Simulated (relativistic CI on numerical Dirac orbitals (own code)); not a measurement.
Sensitivity of the levels of Cf⁵¹⁺ to α and to the nuclear radius

These numbers are calculated, not measured: Dirac-Coulomb-Breit CI, orbitals from a KLI potential per configuration, derivatives by finite differences, unscaled Slater integrals, QED left out (own radial code, finite nucleus).

CI space (outside the closed core [Ar] 3d10): 4s²4p⁶4d¹⁰4f, 4s²4p⁶4d⁹4f², 4s²4p⁵4d¹⁰4f², 4s²4p⁶4d¹⁰5s, 4s²4p⁶4d¹⁰5p, 4s4p⁶4d¹⁰4f², 4s²4p⁶4d⁹4f5s, 4s²4p⁶4d¹⁰5d. Levels of other configurations are missing.

With x = (α/α₀)² − 1 an excitation energy changes as ω = ω₀ + qx; K = 2q/ω₀ is the relative enhancement. Terms are leading LS components, so labels can repeat. The field-shift factor is F = δν/δ⟨r²⟩ for the transition from the lowest level.

Lowest level 4s²4p⁶4d¹⁰4f ²F°5/2.

```tsv
Level	ω₀ (cm⁻¹)	q (cm⁻¹)	F (GHz/fm²)
4s²4p⁶4d¹⁰4f ²F°7/2	178069	167000	24.3
4s²4p⁶4d⁹4f² ⁴F3/2	2529665	33480	149
4s²4p⁶4d⁹4f² ⁴F5/2	2529885	24320	149
4s²4p⁶4d⁹4f² ⁴G7/2	2560199	26450	150
4s²4p⁶4d⁹4f² ²K13/2	2578572	15150	150
4s²4p⁶4d⁹4f² ⁴H9/2	2595387	20540	150
4s²4p⁶4d⁹4f² ⁴F5/2	2605254	28830	152
4s²4p⁶4d⁹4f² ⁴I11/2	2611718	17880	151
4s²4p⁶4d⁹4f² ⁴D3/2	2636579	35580	153
4s²4p⁶4d⁹4f² ⁴G7/2	2641056	25900	153
4s²4p⁶4d⁹4f² ⁴P1/2	2658933	36560	151
4s²4p⁶4d⁹4f² ²H9/2	2669984	23740	153
4s²4p⁶4d⁹4f² ⁴F7/2	2697061	186600	173
4s²4p⁶4d⁹4f² ⁴F9/2	2724787	192600	174
4s²4p⁶4d⁹4f² ⁴K15/2	2727989	179900	173
4s²4p⁶4d⁹4f² ⁴F5/2	2730877	190900	174
4s²4p⁶4d⁹4f² ⁴H11/2	2747363	184700	173
4s²4p⁶4d⁹4f² ²G7/2	2750396	189900	175
4s²4p⁶4d⁹4f² ⁴D5/2	2758261	74320	161
4s²4p⁶4d⁹4f² ⁴H13/2	2759325	182500	174
4s²4p⁶4d⁹4f² ²H9/2	2774815	185200	175
4s²4p⁶4d⁹4f² ²L17/2	2777171	185900	176
4s²4p⁶4d⁹4f² ⁴D5/2	2779619	167100	172
```

At this charge energies of transitions that change n are usually good to better than 1 %, and those within a shell (Δn = 0) to a few per cent.

Q: Which transition from the lowest level has the largest |K|?

A: 4s²4p⁶4d¹⁰4f ²F°7/2 at 178069 cm⁻¹, K = 1.88.
